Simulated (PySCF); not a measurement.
# Nb(CH2)(CH2SiH3)3: computed shieldings and shifts

Nb(CH2)(CH2SiH3)3, C4H17NbSi3, point group C1.

Geometry:
```csv
atom,x (Å),y (Å),z (Å)
Nb1,0.062,-0.455,0.540
C2,-0.157,-0.277,2.413
H3,-0.717,-0.595,3.299
H4,0.638,0.477,2.607
C5,2.165,-0.600,0.164
Si6,3.148,0.992,0.267
H7,2.568,-1.306,0.916
H8,2.294,-1.044,-0.842
H9,2.815,1.891,-0.880
H10,2.833,1.720,1.538
H11,4.627,0.747,0.247
C12,-0.367,1.511,-0.167
Si13,-2.161,1.571,0.393
H14,0.178,2.358,0.279
H15,-0.260,1.540,-1.267
H16,-2.612,0.147,0.620
H17,-2.308,2.314,1.676
H18,-3.087,2.128,-0.642
C19,-0.988,-2.024,-0.475
Si20,-1.548,-1.590,-2.210
H21,-0.291,-2.886,-0.518
H22,-1.860,-2.323,0.138
H23,-2.530,-0.461,-2.175
H24,-0.370,-1.137,-3.020
H25,-2.185,-2.737,-2.929
```

GIAO calculations in PySCF 2.14 on the PBE0-D3(BJ)/def2-SVP structure: isolated species, scalar relativity only through the core potential, equivalent atoms averaged; basis pcSseg-1 (def2-TZVP on Nb).

Question: Give the isotropic shieldings (ppm) with B3LYP, PBE0.

Answer: 
| atoms | environment | B3LYP | PBE0 |
| --- | --- | --- | --- |
| Si6/Si13/Si20 | silicon bonded to C, 3 H | 419.3 | 432.6 |
| C2 | carbon bonded to Nb, 2 H | -56.5 | -51.9 |
| C5/C12/C19 | carbon bonded to Nb, Si, 2 H | 125.8 | 132.9 |
| H3/H4 | hydrogen on a carbon bonded to Nb | 21.82 | 21.46 |
| H9/H10/H11/H16/H17/H18/H23/H24/H25 | hydrogen on a silicon bonded to C | 27.45 | 27.25 |
| H7/H8/H14/H15/H21/H22 | hydrogen on a carbon bonded to Nb, Si | 29.43 | 29.30 |
| HOMO–LUMO gap (eV) | – | 4.06 | 4.49 |

Question: And the chemical shifts, against references computed in the same way?

Answer: 
| atoms | nucleus, reference | B3LYP | PBE0 |
| --- | --- | --- | --- |
| Si6/Si13/Si20 | $^{29}$Si, TMS | -81.4 | -80.6 |
| C2 | $^{13}$C, TMS | 235.7 | 236.3 |
| C5/C12/C19 | $^{13}$C, TMS | 53.4 | 51.5 |
| H3/H4 | $^{1}$H, TMS | 9.56 | 9.80 |
| H9/H10/H11/H16/H17/H18/H23/H24/H25 | $^{1}$H, TMS | 3.94 | 4.02 |
| H7/H8/H14/H15/H21/H22 | $^{1}$H, TMS | 1.95 | 1.97 |

Question: Which part of the shielding of Si6/Si13/Si20 depends on the functional?

Answer: Diamagnetic: B3LYP 880, PBE0 880 ppm; paramagnetic: B3LYP -461, PBE0 -447 ppm. The diamagnetic part, set mainly by inner electrons, hardly moves; the paramagnetic part goes with low-lying magnetically allowed excitations and carries the spread.

Nb is described by an effective core potential, so it has no shielding of its own here; spin–orbit effects on the atoms bonded to it, which can be large, are absent, and the values of these neighbours are rough. The averaged H atoms aren't alike in the static structure (σ from 20 to 23 ppm); the average presumes fast exchange among these sites.

Wall times with 25 atoms in the input: B3LYP/pcSseg-1 Nb:def2-TZVP NMR shielding, 2.4 min; PBE0/pcSseg-1 Nb:def2-TZVP NMR shielding, 3.1 min. They ran on one thread of Arm Neoverse N1. The times give a sense of scale, and aren't a controlled comparison. The hosts were shared with other jobs, which can slow a run.
